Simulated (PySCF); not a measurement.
Level of theory: PySCF with TPSSh-D3(BJ)/def2-TZVP // r2SCAN-D4/def2-SVP. All species are isolated molecules in the gas phase. One relaxed conformer stands for a flexible species; it need not be the lowest. 

Reference species: [Co(NH3)6]3+ (lower singlet) (charge +3, multiplicity 1).

```json
{
 "charge on the central atom (meta-Löwdin)": "1.02 e",
 "coordination_number": "6",
 "mean_distance_from_the_central_atom_to_its_bonded_neighbours": "2.004 Å"
}
```

Changed species: [Co(H2O)2(NH3)4]3+ (lower singlet) (4 of 6 H2O replaced by NH3, multiplicity 1; the reference has 6 of 6 H2O replaced by NH3, multiplicity 1).

**Question.** Give the shifts of the charge on the central atom (meta-Löwdin), coordination number and mean distance from the central atom to its bonded neighbours.

**Answer.** the charge on the central atom (meta-Löwdin) goes up by 0.10 e, to 1.12 e; the coordination number stays essentially unchanged; the mean distance from the central atom to its bonded neighbours falls by 0.026 Å, to 1.978 Å.
